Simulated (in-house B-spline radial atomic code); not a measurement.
BHandHLYP excitations of Ts5+

Method: BHandHLYP. Computed with a B-spline radial code for spherical atoms: linear response of the closed shell [Rn] 5f14 6d10 7s2 with the functional's adiabatic kernel; scalar-relativistic (spin-free one-electron X2C), finite nucleus, no spin-orbit coupling, no double excitations, S, P, D and F terms only; shells from n = 5 respond. Only terms of natural parity with L up to 3 were computed.

The configuration is carried over from the isoelectronic series.

Spin-orbit coupling is strong here, so these LS terms don't match observed levels.

Command:
```bash
python run_td.py task.json out
```
Settings (radii: box in bohr, nucleus in fm):
```
Z                        117
electrons                112
configuration            [Rn] 5f14 6d10 7s2
hamiltonian              x2c
method                   bhandhlyp
box_radius               16.35
rms_radius               6.1289
intervals                69
```

Time taken, with all properties: 6.9 s on 1 thread of Arm Neoverse N1, on a shared host.

The lowest states, in the order of their Tamm-Dancoff energies; the method's threshold (minus the highest occupied level) is 74.32 eV. Labels give the largest channel, * marks a mixed state, and oscillator strengths are full-response dipole values. Semilocal kernels can invert the small singlet-triplet splittings of Rydberg terms. Energies in eV:

```csv
state,full response,Tamm-Dancoff,oscillator strength
7s → 7p 3P,21.365,21.463,-
7s → 7p 1P,24.084,24.342,1.49
6d → 7p 3P,?,?,-
6d → 7p 3F,31.51,31.58,-
6d → 7p 1F,32.29,32.31,-
6d → 7p 1P,33.38,33.53,1.63
7s → 8s 3S,39.05,39.06,-
7s → 6f 3F,39.17,39.21,-
7s → 8s 1S,39.78,39.82,-
7s → 7d 3D,40.18,40.19,-
7s → 6f 1F,40.42,40.45,-
7s → 7d 1D,40.69,40.70,-
7s → 8p 3P,47.04,47.06,-
7s → 8p 1P,47.34,47.34,0.0502
6d → 6f 3P,48.47,48.50,-
6d → 8s 3D,49.36,49.37,-
6d → 6f 3F,49.56,49.59,-
6d → 8s 1D,49.65,49.66,-
6d → 7d 3S,?,?,-
6d → 7d 3D,50.66,50.67,-
6d → 6f 1F,50.73,50.76,-
6d → 7d 1D,51.02,51.04,-
```

Task: Where does 6d → 7d 3S lie?

Result: At 49.81 eV in full response, 49.83 eV in Tamm-Dancoff.

Task: Where does 6d → 7p 3P lie?

Result: At 31.27 eV in full response, 31.32 eV in Tamm-Dancoff.

Task: How large is the singlet-triplet splitting of 7s → 7p (P terms) in Tamm-Dancoff?

Result: 2.88 eV, from the unrounded values.

Task: What polarisabilities and dispersion coefficient does the method give?

Result: Dipole 5.901 bohr³, quadrupole 10.97 bohr⁵, C6 42.05 hartree·bohr⁶ for two such species.
